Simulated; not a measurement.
The numbers below are computed, except where a source is named.
Gd+, configuration [Xe] 4f7 5d1 6s1.

Code: a radial shooting solver on a logarithmic mesh with Libxc functionals. Model: Dirac Kohn-Sham, OLYP, spin-unpolarised, spherical densities, finite nucleus; open shells fill j = l - 1/2 first; Fermi nuclear charge, rms radius 5.1569 fm.

Energy parts (hartree):
total: -11283.2067
kinetic: 12301.9971
electron-nucleus: -27701.5890
Hartree: 4370.3499
exchange-correlation: -253.9646

Orbitals (lengths in bohr, moments of r in powers of bohr; <r^-3> diverges for s and p1/2; r(90%) holds 90 % of the orbital's charge):
orbital,occ.,eigenvalue (hartree),<1/r>,<r^-3>,r(90%),<r>,small-component weight
1s1/2,2,-1839.083,71.63,-,0.0396,0.02191,5.68e-02
2s1/2,2,-303.8919,17.09,-,0.144,0.09275,1.26e-02
2p1/2,2,-288.6173,17.07,-,0.128,0.07746,1.26e-02
2p3/2,4,-263.0517,15.09,9903,0.137,0.08429,1.17e-02
3s1/2,2,-67.56346,6.232,-,0.358,0.2439,3.98e-03
3p1/2,2,-60.94006,6.148,-,0.351,0.2336,3.92e-03
3p3/2,4,-55.69158,5.645,2101,0.369,0.2466,3.66e-03
3d3/2,4,-44.25882,5.525,353.3,0.341,0.2186,3.54e-03
3d5/2,6,-43.11342,5.399,314.1,0.347,0.2226,3.47e-03
4s1/2,2,-13.78778,2.606,-,0.794,0.5526,1.27e-03
4p1/2,2,-11.20712,2.500,-,0.821,0.5645,1.19e-03
4p3/2,4,-10.03783,2.329,468.9,0.864,0.5940,1.10e-03
4d3/2,4,-5.78531,2.112,67.00,0.946,0.6294,9.34e-04
4d5/2,6,-5.57354,2.070,58.73,0.961,0.6398,9.10e-04
4f5/2,6,-0.56786,1.536,8.316,1.46,0.8548,5.40e-04
4f7/2,1,-0.53989,1.517,8.013,1.49,0.8672,5.29e-04
5s1/2,2,-2.05643,1.001,-,1.92,1.332,2.71e-04
5p1/2,2,-1.34542,0.8853,-,2.18,1.490,2.16e-04
5p3/2,4,-1.18441,0.8251,63.65,2.32,1.583,1.92e-04
5d3/2,1,-0.30443,0.5240,3.895,3.97,2.503,7.92e-05
5d5/2,0,-0.29252,0.5095,3.318,4.09,2.573,7.50e-05
6s1/2,1,-0.32443,0.3388,-,5.47,3.732,3.58e-05

The highest occupied level is 5d3/2 at -8.284 eV. Summed over all electrons, <r^2> = 59.29 bohr^2, which gives a Langevin (diamagnetic) susceptibility term of -47 x 10^-6 cm^3/mol. The density falls to 0.001 e/bohr^3 at r = 4.58 bohr.

Run time: the calculation behind this needed 0.19 s (wall time) on one thread (processor not recorded).
